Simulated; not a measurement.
Nudged elastic band run: BClF$_{2}$H$_{5}$NSi

The input (input.yaml):

```yaml
crystal:
  periodic: [false, false, false]
  atoms:
    - { symbol: B, position_ang: [0.037021, -0.188282, 0.250828] }
    - { symbol: Cl, position_ang: [0.110768, 0.8635, 1.817107] }
    - { symbol: F, position_ang: [1.204128, -0.154428, -0.474551] }
    - { symbol: F, position_ang: [-1.10466, 0.019407, -0.483905] }
    - { symbol: "N", position_ang: [-0.075864, -1.753119, 0.834257] }
    - { symbol: H, position_ang: [0.005797, -2.383475, 0.017459] }
    - { symbol: Si, position_ang: [1.166414, -2.170299, 2.151636] }
    - { symbol: H, position_ang: [1.392196, -3.643834, 1.991559] }
    - { symbol: H, position_ang: [2.410055, -1.41064, 1.875606] }
    - { symbol: H, position_ang: [0.535415, -1.888298, 3.467734] }
    - { symbol: H, position_ang: [-1.039669, -1.870733, 1.18637] }
basis:
  gaussian: { orbitals: def2-SVP }
hamiltonian:
  xc: blyp
  dispersion: d4
neb:
  order_check: false
  images: 5
  f_tol: 0.03
  max_iterations: 60
  spring: { min: 2.0, max: 10.0 }
  final_atoms:
    - { symbol: B, position_ang: [0.22207423, -0.91744043, -0.35950595] }
    - { symbol: Cl, position_ang: [-0.59243529, 1.02888721, 2.55687191] }
    - { symbol: F, position_ang: [1.44093112, -0.41245614, -0.58792553] }
    - { symbol: F, position_ang: [-0.74950258, -0.6618523, -1.24386293] }
    - { symbol: "N", position_ang: [-0.02477188, -1.70320971, 0.80737688] }
    - { symbol: H, position_ang: [-0.94998141, -2.14477434, 0.84927067] }
    - { symbol: Si, position_ang: [1.22088097, -2.29799297, 1.95243772] }
    - { symbol: H, position_ang: [1.9753724, -3.4544476, 1.36663955] }
    - { symbol: H, position_ang: [2.15653944, -1.17739086, 2.25650837] }
    - { symbol: H, position_ang: [0.48373007, -2.74877348, 3.17445893] }
    - { symbol: H, position_ang: [-0.54123607, -0.09075038, 1.86183037] }
  initial_path:
    images:
      - { positions_ang: [[0.037021, -0.188282, 0.250828], [0.110768, 0.8635, 1.817107], [1.204128, -0.154428, -0.474551], [-1.10466, 0.019407, -0.483905], [-0.075864, -1.753119, 0.834257], [0.005797, -2.383475, 0.017459], [1.166414, -2.170299, 2.151636], [1.392196, -3.643834, 1.991559], [2.410055, -1.41064, 1.875606], [0.535415, -1.888298, 3.467734], [-1.039669, -1.870733, 1.18637]] }
      - { positions_ang: [[0.01475185, -0.13107025, 0.16464041], [0.05823397, 0.57248712, 1.94546735], [1.17537861, -0.09803344, -0.53603585], [-1.12553013, -0.00449359, -0.54807595], [-0.01911841, -1.75729268, 0.75022765], [-0.12859999, -2.43572122, 0.02878876], [1.13128063, -2.16564984, 2.12573542], [1.35714067, -3.62822663, 2.04264395], [2.38862442, -1.4287931, 1.92277712], [0.46587147, -1.83249901, 3.39795977], [-0.6764321, -1.67090835, 1.33997136]] }
      - { positions_ang: [[-0.00751729, -0.07385851, 0.07845283], [0.00569994, 0.28147423, 2.07382771], [1.14662921, -0.04163888, -0.5975207], [-1.14640026, -0.02839418, -0.6122469], [0.03762719, -1.76146636, 0.6661983], [-0.26299697, -2.48796744, 0.04011852], [1.09614726, -2.16100067, 2.09983484], [1.32208535, -3.61261925, 2.0937289], [2.36719384, -1.4469462, 1.96994824], [0.39632794, -1.77670002, 3.32818555], [-0.3131952, -1.4710837, 1.49357272]] }
      - { positions_ang: [[-0.02978644, -0.01664676, -0.00773476], [-0.04683409, -0.00953865, 2.20218806], [1.11787982, 0.01475568, -0.65900556], [-1.16727039, -0.05229478, -0.67641786], [0.09437278, -1.76564004, 0.58216895], [-0.39739396, -2.54021366, 0.05144829], [1.06101389, -2.15635151, 2.07393426], [1.28703002, -3.59701188, 2.14481385], [2.34576327, -1.4650993, 2.01711936], [0.32678442, -1.72090103, 3.25841132], [0.05004169, -1.27125906, 1.64717409]] }
      - { positions_ang: [[0.05416711, -0.31691132, -0.12499182], [-0.22870116, 0.3366033, 2.32041601], [1.22556359, -0.12764826, -0.63531221], [-1.02801446, -0.25548062, -0.86556621], [0.0546579, -1.74482993, 0.65723826], [-0.58158978, -2.40840055, 0.31738908], [1.11430292, -2.20356533, 2.03343541], [1.51647748, -3.54949045, 1.88542241], [2.28268866, -1.36919649, 2.0969157], [0.37909963, -2.06352518, 3.23042719], [-0.1470509, -0.87775616, 1.71872618]] }
      - { positions_ang: [[0.13812067, -0.61717587, -0.24224888], [-0.41056823, 0.68274526, 2.43864396], [1.33324735, -0.2700522, -0.61161887], [-0.88875852, -0.45866646, -1.05471457], [0.01494301, -1.72401982, 0.73230757], [-0.76578559, -2.27658745, 0.58332988], [1.16759194, -2.25077915, 1.99293657], [1.74592494, -3.50196903, 1.62603098], [2.21961405, -1.27329368, 2.17671203], [0.43141485, -2.40614933, 3.20244306], [-0.34414348, -0.48425327, 1.79027828]] }
      - { positions_ang: [[0.22207423, -0.91744043, -0.35950595], [-0.59243529, 1.02888721, 2.55687191], [1.44093112, -0.41245614, -0.58792553], [-0.74950258, -0.6618523, -1.24386293], [-0.02477188, -1.70320971, 0.80737688], [-0.94998141, -2.14477434, 0.84927067], [1.22088097, -2.29799297, 1.95243772], [1.9753724, -3.4544476, 1.36663955], [2.15653944, -1.17739086, 2.25650837], [0.48373007, -2.74877348, 3.17445893], [-0.54123607, -0.09075038, 1.86183037]] }
```

Run as:

```bash
$ dft run input.yaml --threads 4 --pin off --max-ram 5120MiB --backend cpu --events-out ev --progress --plain --runs-dir out
```

Output, in part (warnings, iteration lines, the closing report on the highest movable image, with atoms numbered from 0):

```
NEB end point (image 0): max|allowed force component| = 1.545e-2 eV/Å (the criterion of neb.relax_end_points is 1.000e-2)
NEB end point (image 6): max|allowed force component| = 2.883e-2 eV/Å (the criterion of neb.relax_end_points is 1.000e-2)
NEB iter   1: max|band force component| = 8.824e0 eV/Å  barrier→ = 7.1118 eV  barrier← = 6.7810 eV  Δτ_max = 0.1980 Å  (204 SCF iters)
NEB iter   2: max|band force component| = 4.864e0 eV/Å  barrier→ = 3.9148 eV  barrier← = 3.5840 eV  Δτ_max = 0.2000 Å  (173 SCF iters)
NEB iter   3: max|band force component| = 2.436e0 eV/Å  barrier→ = 2.2318 eV  barrier← = 1.9010 eV  Δτ_max = 0.2000 Å  (164 SCF iters)
NEB iter   4: max|band force component| = 1.672e0 eV/Å  barrier→ = 1.4666 eV  barrier← = 1.1358 eV  Δτ_max = 0.1980 Å  (165 SCF iters)
NEB iter   5: max|band force component| = 2.232e0 eV/Å  barrier→ = 1.4972 eV  barrier← = 1.1664 eV  Δτ_max = 0.0990 Å  (154 SCF iters)
NEB iter   6: max|band force component| = 8.755e-1 eV/Å  barrier→ = 1.1673 eV  barrier← = 0.8365 eV  Δτ_max = 0.1545 Å  (148 SCF iters)
NEB iter   7: max|band force component| = 9.449e-1 eV/Å  barrier→ = 1.0727 eV  barrier← = 0.7419 eV  Δτ_max = 0.0620 Å  (147 SCF iters)
NEB iter   8: max|band force component| = 4.073e-1 eV/Å  barrier→ = 1.0306 eV  barrier← = 0.6997 eV  CI = image 3  Δτ_max = 0.0766 Å  (147 SCF iters)
NEB iter   9: max|band force component| = 1.373e0 eV/Å  barrier→ = 1.0214 eV  barrier← = 0.6906 eV  CI = image 3  Δτ_max = 0.0385 Å  (148 SCF iters)
NEB iter  10: max|band force component| = 1.861e-1 eV/Å  barrier→ = 1.0142 eV  barrier← = 0.6834 eV  CI = image 3  Δτ_max = 0.0765 Å  (149 SCF iters)
NEB iter  11: max|band force component| = 1.429e-1 eV/Å  barrier→ = 1.0057 eV  barrier← = 0.6748 eV  CI = image 3  Δτ_max = 0.0764 Å  (148 SCF iters)
NEB iter  12: max|band force component| = 1.483e-1 eV/Å  barrier→ = 0.9965 eV  barrier← = 0.6657 eV  CI = image 3  Δτ_max = 0.0764 Å  (146 SCF iters)
NEB iter  13: max|band force component| = 1.347e-1 eV/Å  barrier→ = 0.9870 eV  barrier← = 0.6561 eV  CI = image 3  Δτ_max = 0.0765 Å  (146 SCF iters)
NEB iter  14: max|band force component| = 1.140e-1 eV/Å  barrier→ = 0.9771 eV  barrier← = 0.6463 eV  CI = image 3  Δτ_max = 0.0767 Å  (146 SCF iters)
NEB iter  15: max|band force component| = 1.003e-1 eV/Å  barrier→ = 0.9681 eV  barrier← = 0.6373 eV  CI = image 3  Δτ_max = 0.0768 Å  (147 SCF iters)
NEB iter  16: max|band force component| = 1.022e-1 eV/Å  barrier→ = 0.9601 eV  barrier← = 0.6292 eV  CI = image 3  Δτ_max = 0.0768 Å  (147 SCF iters)
NEB iter  17: max|band force component| = 1.200e-1 eV/Å  barrier→ = 0.9524 eV  barrier← = 0.6216 eV  CI = image 3  Δτ_max = 0.0384 Å  (146 SCF iters)
NEB iter  18: max|band force component| = 1.558e-1 eV/Å  barrier→ = 0.9488 eV  barrier← = 0.6180 eV  CI = image 3  Δτ_max = 0.0192 Å  (150 SCF iters)
NEB iter  19: max|band force component| = 9.686e-2 eV/Å  barrier→ = 0.9470 eV  barrier← = 0.6162 eV  CI = image 3  Δτ_max = 0.0384 Å  (151 SCF iters)
NEB iter  20: max|band force component| = 9.231e-2 eV/Å  barrier→ = 0.9435 eV  barrier← = 0.6127 eV  CI = image 3  Δτ_max = 0.0769 Å  (149 SCF iters)
NEB iter  21: max|band force component| = 8.575e-2 eV/Å  barrier→ = 0.9370 eV  barrier← = 0.6061 eV  CI = image 3  Δτ_max = 0.1537 Å  (147 SCF iters)
NEB iter  22: max|band force component| = 8.309e-2 eV/Å  barrier→ = 0.9269 eV  barrier← = 0.5961 eV  CI = image 3  Δτ_max = 0.0769 Å  (146 SCF iters)
NEB iter  23: max|band force component| = 8.053e-2 eV/Å  barrier→ = 0.9239 eV  barrier← = 0.5930 eV  CI = image 3  Δτ_max = 0.0384 Å  (147 SCF iters)
NEB iter  24: max|band force component| = 5.814e-2 eV/Å  barrier→ = 0.9227 eV  barrier← = 0.5919 eV  CI = image 3  Δτ_max = 0.0384 Å  (149 SCF iters)
NEB iter  25: max|band force component| = 4.295e-2 eV/Å  barrier→ = 0.9222 eV  barrier← = 0.5914 eV  CI = image 3  Δτ_max = 0.0384 Å  (152 SCF iters)
NEB iter  26: max|band force component| = 1.159e-1 eV/Å  barrier→ = 0.9221 eV  barrier← = 0.5913 eV  CI = image 3  Δτ_max = 0.0105 Å  (154 SCF iters)
NEB iter  27: max|band force component| = 4.772e-2 eV/Å  barrier→ = 0.9221 eV  barrier← = 0.5913 eV  CI = image 3  Δτ_max = 0.0056 Å  (131 SCF iters)
NEB iter  28: max|band force component| = 7.044e-3 eV/Å  barrier→ = 0.9221 eV  barrier← = 0.5913 eV  CI = image 3  Δτ_max = 0.0000 Å  (271 SCF iters)
Total energy: -28072.75051456 eV, -1031.6545530165 hartree
Atom 0 at     0.109718    -0.634188    -0.041455 Å, force     0.003518     0.001632    -0.000191 eV/Å
Atom 1 at    -0.587909     1.152604     1.494456 Å, force     0.000236     0.000678     0.000967 eV/Å
Atom 2 at     1.382086    -0.332947    -0.329268 Å, force    -0.001730    -0.000773    -0.000886 eV/Å
Atom 3 at    -0.814486    -0.632684    -1.004566 Å, force    -0.000196    -0.000113     0.000683 eV/Å
Atom 4 at    -0.124939    -1.523514     1.176058 Å, force    -0.002965    -0.000103    -0.000770 eV/Å
Atom 5 at    -0.981447    -2.087794     1.077724 Å, force     0.000607    -0.001206    -0.000545 eV/Å
Atom 6 at     1.276792    -2.369752     1.966413 Å, force     0.001013     0.000273     0.001863 eV/Å
Atom 7 at     1.962770    -3.265431     0.986261 Å, force    -0.000106    -0.000156    -0.000383 eV/Å
Atom 8 at     2.189644    -1.305818     2.467918 Å, force    -0.000380     0.000423    -0.000745 eV/Å
Atom 9 at     0.691406    -3.170057     3.084731 Å, force    -0.000485     0.000433     0.000171 eV/Å
Atom 10 at    -0.462034    -0.410620     1.755827 Å, force     0.000487    -0.001088    -0.000163 eV/Å
Dipole moment:     0.080872    -0.973701     0.290159 e Å
```

The run converged. Another band between the same ends (5 images) ends at a top of the same energy, where a vibrational analysis finds 1 clearly imaginary mode. The orbitals stay closed-shell, which can raise the energy where a bond breaks towards radicals; this wasn't checked here.

Final band (atoms are numbered from 1 in the order of the input):

```json
{"image": "0", "path coordinate (Å)": "0.00", "energy (eV)": "0.00", "B1–Cl2 (Å)": "1.89", "N5–H11 (Å)": "1.03", "Cl2–H11 (Å)": "3.03"}
{"image": "1", "path coordinate (Å)": "2.28", "energy (eV)": "0.01", "B1–Cl2 (Å)": "1.87", "N5–H11 (Å)": "1.03", "Cl2–H11 (Å)": "2.77"}
{"image": "2", "path coordinate (Å)": "3.75", "energy (eV)": "0.41", "B1–Cl2 (Å)": "2.08", "N5–H11 (Å)": "1.08", "Cl2–H11 (Å)": "1.94"}
{"image": "3", "path coordinate (Å)": "4.21", "energy (eV)": "0.92", "B1–Cl2 (Å)": "2.46", "N5–H11 (Å)": "1.30", "Cl2–H11 (Å)": "1.59"}
{"image": "4", "path coordinate (Å)": "4.50", "energy (eV)": "0.67", "B1–Cl2 (Å)": "2.68", "N5–H11 (Å)": "1.59", "Cl2–H11 (Å)": "1.40"}
{"image": "5", "path coordinate (Å)": "4.95", "energy (eV)": "0.38", "B1–Cl2 (Å)": "3.10", "N5–H11 (Å)": "1.93", "Cl2–H11 (Å)": "1.32"}
{"image": "6", "path coordinate (Å)": "6.05", "energy (eV)": "0.33", "B1–Cl2 (Å)": "3.60", "N5–H11 (Å)": "1.99", "Cl2–H11 (Å)": "1.32"}
```

Time of the run: 97 s on 4 threads of Intel(R) Xeon(R) 6975P-C (Granite Rapids), on a shared host, peak memory 0.19 GiB.
